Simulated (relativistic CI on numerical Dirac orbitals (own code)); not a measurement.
**Electric-dipole lines of Hs61+**

Method of calculation: Dirac-Coulomb-Breit CI, separate exchange-only KLI orbitals for each configuration, model QED (radiative potential, 1s self-energy scaled to tabulated hydrogen-like ionisation energies), unscaled Slater integrals (own radial code, finite nucleus).

CI space (outside the closed core [Ar] 3d10): 4s²4p⁶4d¹⁰4f, 4s²4p⁶4d⁹4f², 4s²4p⁵4d¹⁰4f², 4s²4p⁶4d¹⁰5s, 4s²4p⁶4d¹⁰5p, 4s4p⁶4d¹⁰4f², 4s²4p⁶4d⁹4f5s, 4s²4p⁶4d¹⁰5d, 4s²4p⁶4d⁹4f5p, 4s²4p⁶4d¹⁰5f, 4s²4p⁶4d¹⁰5g, 4s²4p⁵4d¹⁰4f5s, 4s²4p⁶4d¹⁰6s, 4s²4p⁶4d⁹4f5f, 4s²4p⁶4d¹⁰6p, 4s²4p⁶4d¹⁰6d, 4s²4p⁶4d¹⁰6f, 4s4p⁶4d¹⁰5s², 4s²4p⁶4d¹⁰7s, 4s²4p⁶4d¹⁰7p, 4s4p⁶4d¹⁰4f5p, 4s4p⁶4d¹⁰5s5d, 4s²4p⁶4d¹⁰8s, 4p⁶4d¹⁰4f³, 4p⁶4d⁹4f⁴, 4p⁵4d¹⁰4f⁴, 4p⁶4d⁹4f³5s. Double excitations out of closed p, d and f shells are left out; levels of such configurations are missing from the list, as are those of other unlisted configurations, and high levels can miss mixing partners. These lack a partner that the ground configuration has and come out too high: 4s²4p⁶4d⁹4f5p, 4s²4p⁵4d¹⁰4f5s, 4s²4p⁶4d⁹4f5f.

```
λ vac (nm)                     Lower                        Upper   A (s⁻¹)        gf  Branching (%)
   0.72921   4s²4p⁶4d¹⁰4f ²F°5/2 [1]     4s²4p⁶4d¹⁰5g ²G7/2 [354]  1.09e+14  6.92e+00           96.3
   0.74349   4s²4p⁶4d¹⁰4f ²F°7/2 [2]     4s²4p⁶4d¹⁰5g ²G9/2 [355]  1.12e+14  9.32e+00           99.7
   0.77483   4s²4p⁶4d¹⁰4f ²F°7/2 [2]   4s²4p⁵4d¹⁰4f5s ²F7/2 [329]  1.22e+13  8.76e-01           70.5
   0.77491   4s²4p⁶4d¹⁰4f ²F°7/2 [2]   4s²4p⁵4d¹⁰4f5s ²D5/2 [328]  1.91e+13  1.03e+00           76.0
   0.77611   4s²4p⁶4d¹⁰4f ²F°5/2 [1]   4s²4p⁵4d¹⁰4f5s ²F5/2 [307]  2.33e+13  1.26e+00           79.3
   0.77682   4s²4p⁶4d¹⁰4f ²F°5/2 [1]   4s²4p⁵4d¹⁰4f5s ²F7/2 [306]  1.03e+13  7.49e-01           64.1
   0.77925   4s²4p⁶4d¹⁰4f ²F°5/2 [1]   4s²4p⁵4d¹⁰4f5s ²G7/2 [302]  1.24e+13  9.01e-01           68.1
   0.78027   4s²4p⁶4d¹⁰4f ²F°7/2 [2]   4s²4p⁵4d¹⁰4f5s ²G9/2 [315]  1.44e+13  1.31e+00           71.1
   0.81762   4s²4p⁶4d¹⁰4f ²F°7/2 [2]    4s²4p⁶4d⁹4f5p ²F7/2 [274]  1.51e+13  1.21e+00           84.1
   0.81763   4s²4p⁶4d¹⁰4f ²F°5/2 [1]    4s²4p⁶4d⁹4f5p ²F5/2 [251]  1.85e+13  1.11e+00           87.1
   0.81989   4s²4p⁶4d¹⁰4f ²F°5/2 [1]    4s²4p⁶4d⁹4f5p ²G7/2 [246]  8.37e+12  6.75e-01           72.5
   0.82020   4s²4p⁶4d¹⁰4f ²F°5/2 [1]    4s²4p⁶4d⁹4f5p ²G7/2 [245]  1.08e+13  8.75e-01           78.1
   0.82116   4s²4p⁶4d¹⁰4f ²F°7/2 [2]    4s²4p⁶4d⁹4f5p ²G9/2 [269]  1.75e+13  1.77e+00           86.6
   0.91000   4s²4p⁶4d¹⁰4f ²F°5/2 [1]    4s²4p⁶4d⁹4f5p ²F5/2 [227]  1.26e+13  9.35e-01           99.0
   0.91215   4s²4p⁶4d¹⁰4f ²F°7/2 [2]    4s²4p⁶4d⁹4f5p ²F7/2 [235]  1.67e+13  1.66e+00           99.3
   0.91337   4s²4p⁶4d¹⁰4f ²F°7/2 [2]    4s²4p⁶4d⁹4f5p ²H9/2 [234]  6.70e+12  8.38e-01           98.9
   0.91445   4s²4p⁶4d¹⁰4f ²F°7/2 [2]    4s²4p⁶4d⁹4f5p ²D5/2 [233]  9.52e+12  7.16e-01           99.1
   0.91740   4s²4p⁶4d¹⁰4f ²F°7/2 [2]    4s²4p⁶4d⁹4f5p ²G9/2 [231]  9.55e+12  1.20e+00           99.2
   0.91836   4s²4p⁶4d¹⁰4f ²F°5/2 [1]    4s²4p⁶4d⁹4f5p ²G7/2 [223]  1.23e+13  1.24e+00           99.3
    1.1930  4s²4p⁶4d⁹4f² ²L15/2 [82]  4s²4p⁵4d¹⁰4f² ²K°13/2 [292]  2.45e+13  7.33e+00           57.6
    2.2318   4s²4p⁶4d¹⁰4f ²F°5/2 [1]      4s²4p⁶4d⁹4f² ²F5/2 [91]  1.52e+13  6.83e+00           99.9
    2.2436   4s²4p⁶4d¹⁰4f ²F°7/2 [2]     4s²4p⁶4d⁹4f² ²D5/2 [107]  1.34e+13  6.07e+00          100.0
    2.2459   4s²4p⁶4d¹⁰4f ²F°5/2 [1]      4s²4p⁶4d⁹4f² ²D3/2 [88]  1.29e+13  3.90e+00          100.0
    2.2541   4s²4p⁶4d¹⁰4f ²F°7/2 [2]     4s²4p⁶4d⁹4f² ²F7/2 [105]  1.33e+13  8.12e+00           99.9
    2.2846   4s²4p⁶4d¹⁰4f ²F°7/2 [2]     4s²4p⁶4d⁹4f² ²G9/2 [103]  9.42e+12  7.37e+00          100.0
    2.3408   4s²4p⁶4d¹⁰4f ²F°5/2 [1]      4s²4p⁶4d⁹4f² ²G7/2 [74]  3.77e+12  2.48e+00           99.0
    2.3554   4s²4p⁶4d¹⁰4f ²F°5/2 [1]      4s²4p⁶4d⁹4f² ²G7/2 [71]  2.80e+12  1.86e+00           99.2
    2.6327  4s²4p⁶4d⁹4f² ²L17/2 [23]  4s²4p⁵4d¹⁰4f² ²K°15/2 [129]  3.26e+12  5.41e+00           73.8
    2.6366  4s²4p⁶4d⁹4f² ⁴I13/2 [25]  4s²4p⁵4d¹⁰4f² ⁴H°11/2 [128]  2.46e+12  3.08e+00           54.9
    2.6379   4s²4p⁶4d⁹4f² ²K13/2 [6]  4s²4p⁵4d¹⁰4f² ²I°11/2 [113]  3.36e+12  4.20e+00           75.3
    2.6383    4s²4p⁶4d⁹4f² ⁴G7/2 [5]   4s²4p⁵4d¹⁰4f² ⁴G°7/2 [112]  1.40e+12  1.17e+00           31.7
    2.6392  4s²4p⁶4d⁹4f² ⁴K17/2 [45]  4s²4p⁵4d¹⁰4f² ⁴I°15/2 [144]  3.23e+12  5.40e+00           73.2
    2.6399  4s²4p⁶4d⁹4f² ⁴K15/2 [16]  4s²4p⁵4d¹⁰4f² ⁴I°13/2 [123]  3.28e+12  4.80e+00           74.0
    2.6453   4s²4p⁶4d⁹4f² ⁴I11/2 [9]   4s²4p⁵4d¹⁰4f² ⁴H°9/2 [115]  2.44e+12  2.56e+00           54.6
    2.6463  4s²4p⁶4d⁹4f² ⁴H13/2 [21]  4s²4p⁵4d¹⁰4f² ⁴G°11/2 [125]  3.02e+12  3.80e+00           68.1
    2.6485    4s²4p⁶4d⁹4f² ⁴F5/2 [3]   4s²4p⁵4d¹⁰4f² ⁴G°5/2 [111]  1.41e+12  8.92e-01           32.4
    2.6514    4s²4p⁶4d⁹4f² ⁴F3/2 [4]   4s²4p⁵4d¹⁰4f² ⁴G°5/2 [111]  1.60e+12  1.01e+00           36.6
    2.6532   4s²4p⁶4d⁹4f² ²H9/2 [13]   4s²4p⁵4d¹⁰4f² ²G°7/2 [118]  3.05e+12  2.58e+00           68.0
    2.6641  4s²4p⁶4d⁹4f² ⁴H11/2 [19]   4s²4p⁵4d¹⁰4f² ⁴G°9/2 [122]  2.03e+12  2.16e+00           46.4
    2.6645    4s²4p⁶4d⁹4f² ⁴H9/2 [7]   4s²4p⁵4d¹⁰4f² ⁴G°7/2 [112]  1.81e+12  1.54e+00           41.0
    2.7832   4s²4p⁶4d¹⁰4f ²F°5/2 [1]      4s²4p⁶4d⁹4f² ²G7/2 [47]  2.00e+12  1.86e+00          100.0
    2.7862   4s²4p⁶4d¹⁰4f ²F°5/2 [1]      4s²4p⁶4d⁹4f² ²D3/2 [46]  1.86e+12  8.68e-01          100.0
    2.8222   4s²4p⁶4d¹⁰4f ²F°7/2 [2]      4s²4p⁶4d⁹4f² ⁴F7/2 [62]  1.70e+12  1.62e+00           98.5
    2.8459   4s²4p⁶4d¹⁰4f ²F°5/2 [1]      4s²4p⁶4d⁹4f² ⁴G5/2 [44]  1.35e+12  9.83e-01           99.9
    2.8571   4s²4p⁶4d¹⁰4f ²F°7/2 [2]      4s²4p⁶4d⁹4f² ²H9/2 [61]  1.04e+12  1.27e+00          100.0
```

Terms are leading LS components. Brackets give the number of a level in order of energy, since labels repeat. The list gives strong lines, with weight on those to low levels, without lines whose two gauges differ by over a factor of 2.5, among the lowest 400 of 3043 levels, so that lines to higher ones, which can be the strongest, are missing. Levels whose partners in the same complex of configurations lie outside the list can be far off, and so can their lines. Rates are taken at the computed energies, electric ones in the length gauge.

At this charge energies of transitions that change n are usually good to better than 1 %, and those within a shell (Δn = 0) to a few per cent.

LS names give the leading component of a level, which can be under half, so a name can repeat, a term be missing and a line seem to break the LS rules.

The calculation behind this took 4.6 s on one thread of Intel Xeon Platinum 8375C (Ice Lake). The host was shared with other jobs.
